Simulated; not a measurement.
`C[Si]1([SiH3])[BH][AlH]1` + H₂O → `C[Si]1(O)[BH][AlH]1` + SiH₄ at 400 K and 1 bar (formal hydrolysis of the Si–Si bond).

Gas-phase electronic energies from the program, PBE0-D4/def2-TZVP geometries. CBS: MP2 limit from def2 TZ/QZ plus the TZ coupled-cluster correction, frozen cores. This one scheme is used for every species. One conformer a species, not always the lowest. Close contacts that the SMILES don't draw, and that count in the energies: H···Al 1.90 Å in `C[Si]1([SiH3])[BH][AlH]1`.

```
                   species  CCSD(T)/CBS energy (Eh)  H − E (kJ/mol)  S (J/(mol·K))
`C[Si]1([SiH3])[BH][AlH]1`               -887.77439           258.3          430.7
                       H₂O                -76.37941            69.8          198.6
     `C[Si]1(O)[BH][AlH]1`               -672.70949           223.6          413.3
                      SiH₄               -291.46306            96.9          218.6
```

H − E and S are ideal-gas, rigid-rotor, harmonic terms from PBE0-D4/def2-TZVP, for one conformer and one mirror image of each species. 1 Eh = 2625.50 kJ/mol, R = 8.31446 J/(mol·K).

By hand: ΔE, ΔH, ΔS and ΔG.

ΔE = (-672.70949) + (-291.46306) − (-887.77439) − (-76.37941) = -0.01875 Eh = -49.2 kJ/mol. Δ(H − E) = 223.6 + 96.9 − 258.3 − 69.8 = -7.6, so ΔH = -56.8 kJ/mol. ΔS = 413.3 + 218.6 − 430.7 − 198.6 = 2.6 J/(mol·K). ΔG = -56.8 − 400 × (2.6)/1000 = -57.8 kJ/mol.

By hand: the equilibrium constant, and the temperature at which ΔG would vanish if ΔH and ΔS stayed fixed.

log₁₀ K = −ΔG/(RT ln 10) = 7.5. ΔH and −TΔS have one sign here, so there is no such temperature.

The number of gas molecules stays the same, so ΔS is small and ΔH decides. A doubt of 5 kJ/mol in ΔE shifts log₁₀ K by 0.7 here. Other conformers and mirror images would add mixing entropy, several J/(mol·K) or more a flexible species. Modes under 60 cm⁻¹, often nearly free rotors, make the harmonic entropy too high. These are equilibria of isolated gas molecules and say nothing of rates. Largest T1 diagnostic: 0.016 (customary marks: 0.02 for closed shells, 0.045 for open ones).

ΔS is within the doubt of such terms, so its sign, and with it that verdict, could turn.

Wall-clock times of runs on species here (3 to 13 atoms): PBE0-D4/def2-TZVP relaxation (4 runs), 0.8 to 44 s each; PBE0-D4/def2-TZVP vibrational analysis (4 runs), 0.8 s to 3.8 min each. They ran on 2 to 4 threads of Arm Neoverse V1 or Arm Neoverse V2 (where recorded). Some hosts were shared, and the program was a development build.
